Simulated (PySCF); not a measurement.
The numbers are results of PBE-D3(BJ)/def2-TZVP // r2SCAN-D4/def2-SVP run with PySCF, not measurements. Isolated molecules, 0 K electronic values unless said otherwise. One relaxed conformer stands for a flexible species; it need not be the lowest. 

Reference species: [Hf(N(CH3)2)4] (neutral, multiplicity 1).

| Item | Value |
|---|---|
| charge on the central atom (Mulliken) | 0.71 e |
| HOMO–LUMO gap | 3.99 eV |
| coordination number | 8 |
| HOMO | -4.53 eV |

Changed species: [Hf(H)4] (4 of 4 N(CH3)2 replaced by H; the reference has 0 of 4 N(CH3)2 replaced by H).

**Question.** Predict the effect on the charge on the central atom (Mulliken), HOMO–LUMO gap, coordination number and HOMO.

**Answer.** the charge on the central atom (Mulliken) falls by 0.02 e, to 0.69 e; the HOMO–LUMO gap increases by 0.06 eV, to 4.05 eV; the coordination number decreases by 4, to 4; the HOMO drops by 2.59 eV, to -7.12 eV.
